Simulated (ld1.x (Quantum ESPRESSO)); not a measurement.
**Cutoff test, Cd, TM semilocal**

ld1.x (Quantum ESPRESSO) 7.5 input, shortened:

```
&input
   title='Cd', zed=48., rel=1, dft='PZ', iswitch=3,
   config='[Kr] 4d10 4f-2 5s0 5p0'
 /
 &inputp
   pseudotype=1, tm=.true., lloc=2,
   nlcc=.true., new_core_ps=.true., rcore=0.75
 /
4
5S  1  0   0.00   0.00  2.30  2.30  0.0
5P  2  1   0.00   0.00  2.25  2.25  0.0
4F  4  3  -2.00   0.05  2.25  2.25  0.0
4D  3  2  10.00   0.00  1.55  1.55  0.0
 &test
   configts(1)='4d10 5s0 5p0'
 /
```

The pseudo-atom Hamiltonian at the reference potential is diagonalised in spherical Bessel functions j_l(qr) that vanish at 20 bohr, with q² up to the cutoff. All-electron valence levels (Ry): 5s -1.5918, 5p -1.0823, 4d -2.2569.

How do the lowest levels (Ry) of each channel move with the cutoff, and are there ghosts?

```
cutoff (Ry)     s #1     p #1     p #2     f #1     f #2     d #1  Σ f·Δε (mRy)
          8  -1.5824  -1.0784  -0.4231  -0.2740  -0.1577  -0.9355       13213.6
         15  -1.5860  -1.0808  -0.4238  -0.2751  -0.1591  -1.2748        9820.5
         25  -1.5914  -1.0821  -0.4241  -0.2759  -0.1600  -1.7500        5069.1
         40  -1.5917  -1.0823  -0.4241  -0.2762  -0.1604  -2.1512        1056.4
         55  -1.5917  -1.0823  -0.4242  -0.2762  -0.1604  -2.2423         145.8
         80  -1.5918  -1.0823  -0.4242  -0.2762  -0.1604  -2.2566           2.8
        110  -1.5918  -1.0823  -0.4242  -0.2762  -0.1604  -2.2568           1.1
        160  -1.5918  -1.0823  -0.4242  -0.2762  -0.1604  -2.2569           0.1
        400  -1.5918  -1.0823  -0.4242  -0.2762  -0.1604  -2.2569           0.0
```

Result: no extra level below or beside the all-electron valence levels (s, p, f, d tested); the semilocal form is local in each channel, so this says nothing of the separable form that plane-wave codes build from it; 10 mRy is reached at 80 Ry and 1 mRy at 120 Ry.

Run time: the run behind this needed 2.2 s of wall time on one thread (processor not recorded).
